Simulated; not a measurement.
Reactions of `C=CCCCCCCCC`.

Gas-phase electronic energies from the program, PBE0-D4/def2-TZVP geometries. CCSD(T)/CBS adds triple-zeta CCSD(T) − MP2 to the extrapolated MP2 energy (def2 sets, frozen cores). This one scheme is used for every species. DFT in def2-TZVPP. Elements past krypton have def2 core potentials. For Br, In, Se outer-core shells are correlated without core-valence functions, which leaves a few kJ/mol of doubt a bond. Scalar relativity is left out up to krypton. Each species was taken in one conformer, which may not be the lowest.

```tsv
reaction	ωB97X-V (kJ/mol)	CCSD(T)/CBS(def2) (kJ/mol)
`C=CCCCCCCCC` + `O[SiH2][SeH]` → `C=C[Se][SiH2]O` + `CCCCCCCC`	-3	-6
`C=CCCCCCCCC` + H₂S → `CCCCCCCS` + propene	-3	-3
`C=CCCCCCCCC` + `[Cl][InH2]` → `C=C[CH2][InH][Cl]` + `CCCCCCC`	-36	-49
`C=CCCCCCCCC` + `O=CO` → `CCOC=O` + `C=CCCCCCC`	14	18
`C=CCCCCCCCC` + H₂ → `C=CCCCCCC` + ethane	-73	-71
`C=CCCCCCCCC` + propane → `C=CCCCCCCCCCC` + CH₄	-16	-17
`C=CCCCCCCCC` + HCl → `CCCCCCl` + `C=CCCC`	-2	0
`C=CCCCCCCCC` + `CCCBr` → `CCCCCCCBr` + `C=CCCCC`	-13	-14
`C=CCCCCCCCC` + H₂O → `C=CCCO` + `CCCCCC`	28	38
`C=CCCCCCCCC` + HBr → `CCCCCCCBr` + propene	-7	-9
```

Largest T1 diagnostic: 0.016, for `O=CO`.

Wall times of runs on species here: CCSD(T)/def2-TZVPP single point (28 runs), 0.1 s to 6.1 min each. They ran on 2 to 11 threads of various AMD EPYC and Arm Neoverse processors (where recorded), plus one NVIDIA H100 GPU for 11 of the runs. Some shared hosts and GPUs; development build.
